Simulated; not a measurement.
The gradient vanishes at this geometry of H4Ru, reached from a start meant as RuH4 (point group C1).

```xyz
5

Ru     0.4218    -0.2079    -0.4106
H      1.7212     0.6870    -0.0717
H     -0.0570     1.1673     0.1255
H     -1.2026    -0.4152     0.1394
H     -0.8836    -1.2313     0.2174
```
Charge 0, spin multiplicity 3.

Is this stationary point a minimum or a saddle point for r2SCANh/def2-TZVP with def2 ECPs, unrestricted? Give the evidence from the Hessian.

Minimum. Harmonic wavenumbers (cm⁻¹): 379, 436, 722, 778, 882, 1671 (the lowest ones). At this level the state lies 15.5 kcal/mol above the end found at multiplicity 1. At this point <S²> = 2.02.  Spin–orbit coupling is left out, which matters for heavy atoms.
